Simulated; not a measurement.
Input:

Input:
```yaml
crystal:
  periodic: [false, false, false]
  atoms:
    - {symbol: N, position_ang: [-0.00000000, -0.00000000, -1.26217169]}
    - {symbol: C, position_ang: [-0.00000000, -0.00000000, -0.04055002]}
    - {symbol: O, position_ang: [0.00000000, 0.00000000, 1.13481274]}
basis:
  gaussian:
    orbitals: STO-3G
magnetization: {spin_polarized: true, initial_magnetization: 1}
correlation: {method: fci, electrons: outside_noble_gas}
```

Question: Which total energy does the run end on?

Answer: -165.10316 Eh (FCI/STO-3G). The basis has 15 functions.

The unrestricted Hartree-Fock determinant is spin-contaminated (<S^2> is 1.00), but the FCI state, with the three 1s core orbitals frozen, is a pure doublet (<S^2> is 0.75).
